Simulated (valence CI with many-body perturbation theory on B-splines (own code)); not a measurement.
The numbers below are computed, except where a source is named.
## Lr³²⁺ in three bases

Level of theory: relativistic CI+MBPT: three valence electrons over a frozen Dirac-Fock core [Xe] 4f14, radial functions for each j: 7 s, 7 p, 8 d, 6 f, 4 g, 1 h, with the one-electron correlation potential Σ1, the two-electron term Σ2, the three-electron term Σ3, Breit, model QED; selected CI, second order for the rest, scaled by the run's own slope (own B-spline code, finite nucleus).

The last digits are not significant, and no measured levels were compared; by estimate large intervals hold to a few tenths of a per cent, small ones and those within an open d or f shell to about a per cent. Only levels of the ground parity were solved; by the run's estimate the other parity begins above the list, which can be wrong where configurations are misplaced.

The reference run has the lowest level (5d3/2^3) J=3/2 and an ionisation energy of 1022.62 eV. Its largest variational space holds 4676 state functions.

Levels are named by their leading jj configuration (3d3/2^4 stands for four electrons in 3d with j = 3/2), which in mixed levels can hold well under half, so a name can repeat and another be missing. Letters in brackets count levels of one name in rising energy.

Changed runs:
A. basis 6 s, 6 p, 5 d, 5 f, 1 g
B. basis 5 s, 5 p, 4 d, 4 f

Excitation energies of the reference run in cm⁻¹, and shifts in cm⁻¹:

| Level | Reference | A | B |
| --- | --- | --- | --- |
| (5d3/2^2 5d5/2) J=5/2 [a] | 170842 | -181 | -570 |
| (5d3/2^2 5d5/2) J=3/2 | 182946 | -140 | -146 |
| (5d3/2^2 5d5/2) J=7/2 | 194834 | -42 | +176 |
| (5d3/2^2 5d5/2) J=9/2 | 195169 | -7.8 | +360 |
| (5d3/2^2 5d5/2) J=1/2 | 195212 | -85 | +180 |
| (5d3/2^2 5d5/2) J=5/2 [b] | 246383 | +96 | +920 |
| (5d3/2 5d5/2^2) J=7/2 [a] | 361981 | -178 | -432 |
| (5d3/2 5d5/2^2) J=9/2 | 373770 | -135 | -115 |
| (5d3/2 5d5/2^2) J=3/2 [a] | 382341 | -92 | -68 |
| (5d3/2 5d5/2^2) J=1/2 | 388884 | -56 | +358 |
| (5d3/2 5d5/2^2) J=5/2 [a] | 390485 | -105 | +147 |
| (5d3/2 5d5/2^2) J=11/2 | 395197 | -6.9 | +647 |
| Ionisation energy (eV) | 1022.62 | -0.048 | -0.13 |

Timing: 3 timed runs behind this took 70 to 84 s of wall time each, on one thread of Arm Neoverse N1. The hosts were shared, so the times are rough.
